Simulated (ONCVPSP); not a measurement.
## calcium: ONCV pseudisation with PBE, fully relativistic reference atom.

```json
{
  "Element": "Ca (Z = 20)",
  "Generator": "ONCVPSP 4.0.1",
  "Type": "optimised norm-conserving Vanderbilt (ONCV)",
  "Functional": "PBE",
  "Relativity": "fully relativistic",
  "Frozen core": "[Ar]",
  "Valence charge": "2",
  "Reference configuration": "4s1 4p1",
  "Partial waves": "4s: rc 2.90 bohr, ncon 4, nbas 8, qcut 2.8 1/bohr, 1 projector; 4p: rc 3.00 bohr, ncon 3, nbas 6, qcut 3.3 1/bohr, 2 projectors, debl 3.7 Ha; d scattering state at 0.15 Ha: rc 2.35 bohr, ncon 4, nbas 7, qcut 4.5 1/bohr, 2 projectors, debl 0.8 Ha",
  "Local potential": "polynomial inside 1.90 bohr (lpopt 5, dvloc0 0 Ha)",
  "Core correction": "Teter function, fcfact 2.25, rcfact 1.05"
}
```

Open shells are filled in proportion to 2j + 1.

In the d channel the program set the typed energies aside and used -0.111, 0.689 Ha (j = l + 1/2; the other j can differ).

Calculated quality:

* Cutoffs needed: 2.1 Ha and 3.8 Ha (the cutoffs (Ha) at which the residual kinetic energy of the hardest occupied pseudo-wave falls to 1 and 0.1 mHa per electron) The cutoffs count occupied waves only; projector 2 of the d channel, the hardest unoccupied one, needs 30 Ha at the loose tolerance.
* Ghost test: ghosts flagged at negative energy: s at -23.7 eV; GHOST(+) flagged for p3/2 at 104.6 eV, p1/2 at 104.9 eV; a true bound ghost makes a file unfit for plane-wave use
* Configuration tests: 2 of 4 tests not solved or not reliable
* rms error of d²Exc/dni dnj: 7.35 mHa without and 6.42 mHa with the model core

Generation and tests took about 4.9 s on one core of a shared server CPU.
